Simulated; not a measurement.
The numbers below are computed, except where a source is named.
Ge4+, 28 electrons, occupied as [Ne] 3s1.5 3p6 3d10 4d0.5 (fractional occupations, a model configuration).

Level of theory: Dirac Kohn-Sham, exchange-only B88, spin-unpolarised, spherical densities, point nucleus; open shells are shared between the two j in proportion to 2j + 1 (a radial shooting solver on a logarithmic mesh with Libxc functionals).

Energy parts (eV):
total: -56886.128
kinetic: 58124.924
electron-nucleus: -135772.919
Hartree: 22853.950
exchange: -2092.084

Orbitals (lengths in bohr, moments of r in powers of bohr; r(max) is where P^2 peaks; r(90%) holds 90 % of the orbital's charge):
| orbital | occ. | eigenvalue (eV) | <r^2> | r(90%) | <1/r> | r(max) |
|---|---|---|---|---|---|---|
| 1s1/2 | 2 | -11021.05 | 0.002972 | 0.0840 | 32.39 | 0.03072 |
| 2s1/2 | 2 | -1428.881 | 0.05196 | 0.325 | 7.151 | 0.1761 |
| 2p1/2 | 2 | -1277.839 | 0.04030 | 0.297 | 7.115 | 0.1391 |
| 2p3/2 | 4 | -1245.901 | 0.04179 | 0.302 | 6.921 | 0.1420 |
| 3s1/2 | 1.5 | -224.1417 | 0.4447 | 0.928 | 2.303 | 0.5416 |
| 3p1/2 | 2 | -174.1573 | 0.4730 | 0.974 | 2.180 | 0.5360 |
| 3p3/2 | 4 | -169.8096 | 0.4883 | 0.989 | 2.134 | 0.5444 |
| 3d3/2 | 4 | -84.6140 | 0.6117 | 1.17 | 1.841 | 0.4972 |
| 3d5/2 | 6 | -83.9943 | 0.6190 | 1.17 | 1.829 | 0.4999 |
| 4s1/2 | 0 | -54.6345 | 3.397 | 2.52 | 0.7664 | 1.546 |
| 4p1/2 | 0 | -43.3214 | 4.326 | 2.87 | 0.6736 | 1.726 |
| 4p3/2 | 0 | -42.8272 | 4.424 | 2.90 | 0.6649 | 1.748 |
| 4d3/2 | 0.2 | -27.0359 | 7.915 | 3.90 | 0.4978 | 2.349 |
| 4d5/2 | 0.3 | -26.9793 | 7.954 | 3.90 | 0.4967 | 2.357 |

The highest occupied level is 4d5/2 at -26.979 eV. The configuration is held as typed, so some empty levels lie below it. Summed over all electrons, <r^2> = 14.05 bohr^2, which gives a Langevin (diamagnetic) susceptibility term of -11.1 x 10^-6 cm^3/mol.

The calculation behind this took 0.12 s of wall time on one thread of Intel Xeon Platinum 8375C. The host was shared with other jobs.
